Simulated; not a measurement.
Mulliken charges of `CN[SiH2]F` from B3LYP/def2-TZVPP (PBE0-D4/def2-TZVP geometry).

| atom | x (Å) | y (Å) | z (Å) | charge (e) |
| --- | --- | --- | --- | --- |
| C1 | -0.429 | 1.332 | 0.162 | -0.171 |
| N2 | -0.011 | 0.024 | 0.624 | -0.310 |
| Si3 | 0.493 | -1.254 | -0.365 | 0.601 |
| F4 | -0.693 | -2.020 | -1.131 | -0.336 |
| H5 | -1.518 | 1.437 | 0.106 | 0.104 |
| H6 | -0.029 | 1.508 | -0.839 | 0.088 |
| H7 | -0.040 | 2.122 | 0.811 | 0.097 |
| H8 | -0.275 | -0.177 | 1.576 | 0.124 |
| H9 | 1.355 | -0.707 | -1.438 | -0.101 |
| H10 | 1.147 | -2.265 | 0.495 | -0.096 |

Question: By hand: the dipole of these point charges (1 e Å = 4.8032 D).

Answer: Σ q r = (0.161, 0.445, 0.249) e Å, of length 0.535 e Å = 2.57 D.

Question: How does the dipole of the full density compare? (Best estimate.)

Answer: The calculation gave: (0.036, 0.332, 0.292) e Å, 2.13 D; the point charges give 1.21 times that, at 17° from its direction.

Point charges leave out the atoms' own dipoles, such as those of lone pairs, and Mulliken's split depends on the basis, so the two needn't agree.

B3LYP here is the variant with VWN-RPA as its local correlation; programs differ in this.

Wall-clock times of runs on this molecule (10 atoms): PBE0-D4/def2-TZVPP single point, 2.8 s; PBE0-D4/def2-TZVP relaxation, 51 s. They ran on 2 threads of AMD EPYC 7R13. The hosts were shared, so the times are rough. The program was a development build.
